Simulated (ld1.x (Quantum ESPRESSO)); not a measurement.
Reading a pseudo-wave (neptunium)

Columns: radius, all-electron u(r) and pseudo u(r) of the 7s shell (level -4.34 eV) of neptunium in the configuration [Rn] 5f4 6d1 7s2 7p0; Wu–Cohen, scalar-relativistic, TM semilocal scheme, ld1.x (Quantum ESPRESSO) 7.5.

```csv
r (bohr),all-electron,pseudo
0.210,-0.1026,0.0171
0.420,0.1123,0.0350
0.630,0.1233,0.0542
0.840,-0.1135,0.0756
1.050,-0.2617,0.1003
1.260,-0.2616,0.1294
1.470,-0.1627,0.1646
1.680,-0.0210,0.2076
1.890,0.1260,0.2599
2.100,0.2579,0.3211
2.310,0.3663,0.3881
2.520,0.4494,0.4539
2.730,0.5091,0.5094
2.940,0.5483,0.5483
3.150,0.5706,0.5706
3.360,0.5790,0.5790
3.570,0.5765,0.5765
3.780,0.5654,0.5654
3.990,0.5476,0.5476
4.200,0.5249,0.5249
4.410,0.4986,0.4986
4.620,0.4699,0.4699
4.830,0.4397,0.4397
5.040,0.4088,0.4088
5.250,0.3780,0.3780
5.460,0.3480,0.3480
```

Task: How many radial nodes do the two functions have?

Result: The all-electron 7s function has n − l − 1 = 6 (the table is too coarse to show those close to the nucleus); the pseudo-wave has 0, since the states of the same l below it are removed with the core.

Task: At about which radius was the pseudo-wave matched?

Result: 2.95 bohr. The columns agree to 0.0005 from 2.73 bohr on; several derivatives are matched, so the curves merge somewhat inside the radius.

Task: Is the pseudo-wave norm-conserving?

Result: Yes: the TM semilocal scheme keeps the norm inside the radius equal to the all-electron one, which fixes the energy derivative of the logarithmic derivative at the level.

The run behind this took 2.4 s (wall time) on one thread (processor not recorded).
